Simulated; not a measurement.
Results of a calculation; reference values are marked as such.
Hg II, configuration [Xe] 4f14 5d10 6p1 (not the ground configuration).

Code: a radial shooting solver on a logarithmic mesh with Libxc functionals. Model: scalar-relativistic Kohn-Sham, PBE, spin-unpolarised, spherical densities, finite nucleus; Fermi nuclear charge, rms radius 5.4648 fm.

Energy parts (hartree):
| part | energy |
|---|---|
| total | -19617.3100 |
| kinetic | 22007.8581 |
| electron-nucleus | -48828.5582 |
| Hartree | 7573.3197 |
| exchange-correlation | -369.9296 |

Orbitals (lengths in bohr, moments of r in powers of bohr; r(max) is where P^2 peaks; r(90%) holds 90 % of the orbital's charge):
| orbital | occ. | eigenvalue (hartree) | r(90%) | r(max) |
|---|---|---|---|---|
| 1s | 2 | -3055.585 | 0.0304 | 0.01023 |
| 2s | 2 | -541.9186 | 0.109 | 0.05915 |
| 2p | 6 | -467.5315 | 0.103 | 0.04906 |
| 3s | 2 | -128.9071 | 0.265 | 0.1668 |
| 3p | 6 | -107.4025 | 0.272 | 0.1664 |
| 3d | 10 | -84.73195 | 0.256 | 0.1355 |
| 4s | 2 | -28.65420 | 0.572 | 0.3757 |
| 4p | 6 | -21.60057 | 0.617 | 0.3958 |
| 4d | 10 | -13.21780 | 0.669 | 0.4028 |
| 4f | 14 | -3.92531 | 0.772 | 0.3666 |
| 5s | 2 | -4.74264 | 1.29 | 0.8278 |
| 5p | 6 | -2.84889 | 1.51 | 0.9285 |
| 5d | 10 | -0.75737 | 2.25 | 1.161 |
| 6p | 1 | -0.30796 | 5.04 | 2.809 |

The highest occupied level is 6p at -8.380 eV. The density falls to 0.001 e/bohr^3 at r = 4.25 bohr.

Run time: the calculation behind this took 0.16 s (wall time) on one thread of Arm Neoverse V1. The host was shared with other jobs.
